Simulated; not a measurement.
Values are calculated unless marked as measured or tabulated.
Rn, 86 electrons, occupied as [Rn]. Code: a radial shooting solver on a logarithmic mesh with Libxc functionals. Model: non-relativistic Kohn-Sham, exchange-only LDA, spin-polarised, spherical densities, point nucleus; relativity is left out, which matters for an element this heavy.

Normalised radial functions P(r) = r R(r), r in bohr:

r               5p       6p
0.0006781   0.0007   0.0002
0.0007894   0.0009   0.0003
0.000919    0.0012   0.0004
0.00107     0.0016   0.0005
0.001246    0.0022   0.0007
0.00145     0.0030   0.0010
0.001688    0.0040   0.0013
0.001965    0.0053   0.0018
0.002288    0.0071   0.0024
0.002663    0.0095   0.0031
0.0031      0.0126   0.0042
0.003609    0.0167   0.0055
0.004202    0.0221   0.0073
0.004892    0.0291   0.0096
0.005695    0.0380   0.0126
0.00663     0.0494   0.0164
0.007718    0.0639   0.0211
0.008985    0.0818   0.0271
0.01046     0.1038   0.0344
0.01218     0.1301   0.0431
0.01418     0.1610   0.0533
0.0165      0.1960   0.0649
0.01921     0.2338   0.0774
0.02237     0.2724   0.0902
0.02604     0.3079   0.1019
0.03031     0.3351   0.1109
0.03529     0.3471   0.1148
0.04108     0.3355   0.1108
0.04782     0.2922   0.0964
0.05568     0.2107   0.0693
0.06481     0.0898   0.0291
0.07546    -0.0635  -0.0218
0.08784    -0.2309  -0.0772
0.1023     -0.3815  -0.1267
0.119      -0.4759  -0.1573
0.1386     -0.4746  -0.1556
0.1613     -0.3520  -0.1135
0.1878     -0.1128  -0.0327
0.2187      0.1981   0.0709
0.2546      0.4978   0.1685
0.2963      0.6863   0.2257
0.345       0.6810   0.2145
0.4016      0.4518   0.1262
0.4676      0.0391  -0.0210
0.5443     -0.4546  -0.1851
0.6337     -0.8993  -0.3118
0.7377     -1.1839  -0.3534
0.8588     -1.2553  -0.2859
0.9998     -1.1321  -0.1182
1.164      -0.8865   0.1118
1.355      -0.6069   0.3517
1.577      -0.3630   0.5515
1.836      -0.1886   0.6773
2.138      -0.0841   0.7168
2.489      -0.0318   0.6782
2.897      -0.0100   0.5838
3.373      -0.0025   0.4611
3.927      -0.0005   0.3348
4.571      -0.0001   0.2229
5.322      0.0000   0.1353
6.195      0.0000   0.0741
7.212      0.0000   0.0363
8.396      0.0000   0.0156

5p: eigenvalue -118.42 eV, 3 radial nodes at r = 0.0711, 0.199, 0.473 bohr, <r> = 0.909 bohr, 90 % of the charge inside 1.30 bohr. 6p: eigenvalue -6.806 eV, 4 radial nodes at r = 0.0709, 0.197, 0.458, 1.08 bohr, <r> = 2.56 bohr, 90 % of the charge inside 3.81 bohr.

Run time: the calculation behind this took 0.42 s of wall time on one thread (processor not recorded).
